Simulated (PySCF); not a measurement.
# Two-component Hartree-Fock for Np⁸³⁺ (neptunium, charge +83)

Start: [Ne]. Calculated with PySCF 2.14 in an even-tempered Gaussian basis (16 s from 20 bohr⁻², ratio 2.6; 14 p from 25 bohr⁻², ratio 2.6; 6 d from 26 bohr⁻², ratio 2.8; 3 f from 530 bohr⁻², ratio 2.8): generalised Hartree-Fock with the X2C-1e Hamiltonian and a Gaussian nucleus; spin-orbit coupling (SO) screened by Boettger's factors.

```
spinor shell  electrons  ε, screened SO (eV)  weight of nominal j (screened SO)  rms radius, screened SO (bohr)
       1s1/2          2            -128103.3                              1.000                          0.0150
       2s1/2          2             -30764.4                              1.000                          0.0600
       2p1/2          2             -30067.8                              1.000                          0.0501
       2p3/2          4             -25903.7                              1.000                          0.0592
```

```tsv
quantity	screened SO
E (hartree)	-18620.90572
M_J	0
⟨J²⟩	0.000
⟨L²⟩	0.101
⟨S²⟩	0.101
```

Breit and QED terms are absent; they matter most for the inner s and p1/2 levels.

Densities and radii are taken from the X2C orbitals without a picture-change correction, which distorts them close to the nucleus.
